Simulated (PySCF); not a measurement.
# Finite-field polarisability of Br⁺ (bromine, charge +1)

[Ar] 3d10 4s2 4p4, high-spin 3P determinant. Computed with PySCF 2.14 in aug-cc-pVQZ-DK (8s7p5d3f2g, 93 functions), with the spin-free X2C one-electron Hamiltonian (Gaussian nucleus). Frozen: [Ar] 3d10. Energy changes in a uniform field (μhartree):

```csv
axis,F (au),HF,MP2,CCSD,CCSD(T)
x,0.0041,-101.131,-101.478,-101.275,-101.442
x,0.0082,-404.597,-405.990,-405.180,-405.849
y,0.004,-102.097,-103.169,-102.933,-103.218
y,0.008,-408.532,-412.827,-411.881,-413.026
```

By symmetry the remaining axis equals x.

Q: Derive α along x at CCSD(T) from the two fields.

A: With ΔE = −αF²/2 − γF⁴/24, α = −(16 ΔE(F) − ΔE(2F))/(6F²) = 12.07 bohr³.

Q: And the mean polarisability at each level?

A: The components xx, yy, zz at CCSD(T) are 12.07, 12.90, 12.07, the third axis being equal by symmetry to one of the two computed. Means: HF 12.27, MP2 12.35, CCSD 12.32, CCSD(T) 12.35 bohr³.
